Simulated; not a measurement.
Reactions of `C=C[Si](O)(Cl)O[SiH3]`.

Calculated with an electronic-structure code (gas phase, PBE0-D4/def2-TZVP geometries, no zero-point term in ΔE). CBS: MP2 limit from def2 TZ/QZ plus the TZ coupled-cluster correction, frozen cores. This one scheme is used for every species, atoms too. Open shells (•) are unrestricted, without spin–orbit coupling. Spin–orbit coupling would lower the free atoms: a little for C, Cl, O, Si. One conformer a species, not always the lowest.

(1) Order these by ΔE at CCSD(T)/CBS, lowest first. (Best estimate.)
A. `C=C[Si](O)(Cl)O[SiH3]` + H–F → `O[Si](F)(Cl)O[SiH3]` + `C=C`
B. `C=C[Si](O)(Cl)O[SiH3]` + CH₃OH → `C=C[Si](O)(Cl)OC` + `O[SiH3]`
C. `C=C[Si](O)(Cl)O[SiH3]` + H₂ → `C=C[SiH](O)Cl` + `O[SiH3]`
D. `C=C[Si](O)(Cl)O[SiH3]` + H₂O → `C=C[Si](O)(O)O[SiH3]` + HCl
E. `C=C[Si](O)(Cl)O[SiH3]` → 2 C• + Cl• + 7 H• + 2 O• + 2 Si•
F. `C=C[Si](O)(Cl)O[SiH3]` + HCl → `O[Si](Cl)(Cl)O[SiH3]` + `C=C`
G. `C=C[Si](O)(Cl)O[SiH3]` + HCl → `C=C[Si](O)(Cl)Cl` + `O[SiH3]`
H. `C=C[Si](O)(Cl)O[SiH3]` + NH₃ → `C=C[Si](N)(Cl)O[SiH3]` + H₂O

Largest T1 diagnostic: 0.012, for Si•.

Answers

(1) A (-135.8 kJ/mol), F (-87.7 kJ/mol), D (+0.1 kJ/mol), B (+16.2 kJ/mol), G (+30.3 kJ/mol), H (+44.1 kJ/mol), C (+119.1 kJ/mol), E (+5513.0 kJ/mol).

Wall-clock times of runs on species here: PBE0-D4/def2-TZVP relaxation (16 runs), 0.15 s to 3 min each. They ran on 2 to 4 threads of AMD EPYC 7R13 (where recorded), plus one NVIDIA H100 GPU for 7 of the runs. Some shared hosts and GPUs; development build.
